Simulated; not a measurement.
All-electron atom: B II in [He] 2s2 (the NIST ground configuration).

Method: scalar-relativistic Kohn-Sham, LDA (Slater exchange, Perdew-Wang correlation), spin-unpolarised, spherical densities, point nucleus; computed with a radial shooting solver on a logarithmic mesh with Libxc functionals.

Energy parts (eV):
| part | energy |
|---|---|
| total | -654.293 |
| kinetic | 650.306 |
| electron-nucleus | -1475.938 |
| Hartree | 260.175 |
| exchange-correlation | -88.835 |

Orbitals (lengths in bohr, moments of r in powers of bohr; r(max) is where P^2 peaks):
| orbital | occ. | eigenvalue (eV) | <1/r> | <r> | <r^2> | r(max) |
|---|---|---|---|---|---|---|
| 1s | 2 | -191.7265 | 4.619 | 0.3319 | 0.1496 | 0.2121 |
| 2s | 2 | -19.4109 | 0.8045 | 1.787 | 3.788 | 1.448 |

The highest occupied level is 2s at -19.411 eV. For comparison, the ionisation energy in NIST's Atomic Spectra Database is 25.155 eV (measured). In exact Kohn-Sham theory the highest level is minus the ionisation energy, but local and semilocal functionals leave it too shallow, through self-interaction and a potential that decays too fast; potentials with the right tail come closer.

The calculation behind this took 0.04 s of wall time on one thread (processor not recorded).
